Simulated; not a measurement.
Someone meant to run MP2/STO-3G on C$_{6}$H$_{6}$N, doublet (typed; the unrestricted solution is spin-contaminated), geometry from GFN2-xTB.

The program was given this input:
Input:
```yaml
crystal:
  periodic: [false, false, false]
  atoms:
    - {symbol: N, position_ang: [2.24023963, -0.15074495, 0.01495598]}
    - {symbol: C, position_ang: [0.85736054, -0.05505773, 0.03528755]}
    - {symbol: C, position_ang: [0.23822567, 1.18795669, -0.09759160]}
    - {symbol: C, position_ang: [-1.14804803, 1.27868669, -0.15423952]}
    - {symbol: C, position_ang: [-1.86307616, 0.11966207, -0.07646132]}
    - {symbol: C, position_ang: [-1.31089539, -1.12020539, 0.05947193]}
    - {symbol: C, position_ang: [0.07560226, -1.20763626, 0.11582594]}
    - {symbol: H, position_ang: [2.74127595, 0.68738069, 0.26355660]}
    - {symbol: H, position_ang: [2.62730345, -0.99153939, 0.41312750]}
    - {symbol: H, position_ang: [0.84096587, 2.08359606, -0.16032564]}
    - {symbol: H, position_ang: [-1.62467428, 2.24202890, -0.25641190]}
    - {symbol: H, position_ang: [-1.91357509, -2.01374680, 0.12272478]}
    - {symbol: H, position_ang: [0.55201336, -2.17294126, 0.21887889]}
basis:
  gaussian:
    orbitals: STO-3G
magnetization: {spin_polarized: true, initial_magnetization: 1}
correlation: {method: mp2}
total_charge: 0.5
```

Output, abridged:

```
Error: invalid value for `total_charge`: a molecule in open space takes a whole number
```

Q: What went wrong, and how is it mended?

A: The charge isn't a whole number. The program stops before any SCF cycle: `Error: invalid value for 'total_charge': a molecule in open space takes a whole number`. Mend: a whole number.
```diff
 correlation: {method: mp2}
-total_charge: 0.5
```
The mended run converges to -281.87680 Eh.
